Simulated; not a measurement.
CH7BN2S (`NBC(N)S`), relaxed with RKS PBE0-D4/def2-TZVP in the Gaussian-basis code of the program from a PBE-D4/def2-SVP geometry. The force threshold is 0.005 eV/Å; the program also tests the step.

Total charge 0; spin multiplicity 1.

Start:

```xyz
12

N    -1.695    0.239    0.905
B    -0.759    0.464   -0.117
C     0.602   -0.337   -0.193
N     1.098   -0.579   -1.506
S     1.696    1.019    0.617
H    -2.531    0.810    1.019
H    -1.569   -0.449    1.648
H    -1.007    1.291   -0.979
H     0.668   -1.206    0.503
H     0.371   -0.643   -2.220
H     1.769   -1.346   -1.586
H     1.359    0.737    1.909
```

```tsv
step	energy (eV)	largest force (eV/Å)	largest move (Å)
1	-15636.5993	0.559	0.000
2	-15636.6490	0.432	0.026
3	-15636.6603	0.236	0.035
4	-15636.6632	0.080	0.021
5	-15636.6650	0.072	0.025
6	-15636.6658	0.045	0.019
7	-15636.6665	0.027	0.033
8	-15636.6669	0.055	0.034
9	-15636.6671	0.042	0.013
10	-15636.6672	0.015	0.013
11	-15636.6672	0.006	0.006
12	-15636.6673	0.003	0.002
```

End:

```xyz
12

N    -1.692    0.246    0.899
B    -0.769    0.482   -0.117
C     0.591   -0.307   -0.176
N     1.082   -0.533   -1.506
S     1.748    0.924    0.592
H    -2.531    0.788    1.008
H    -1.563   -0.446    1.618
H    -1.010    1.304   -0.952
H     0.613   -1.195    0.470
H     0.347   -0.770   -2.155
H     1.818   -1.223   -1.546
H     1.366    0.729    1.866
```

It took 43 s on 4 threads of a server CPU on a shared host, with 0.53 GiB of host memory at the peak.
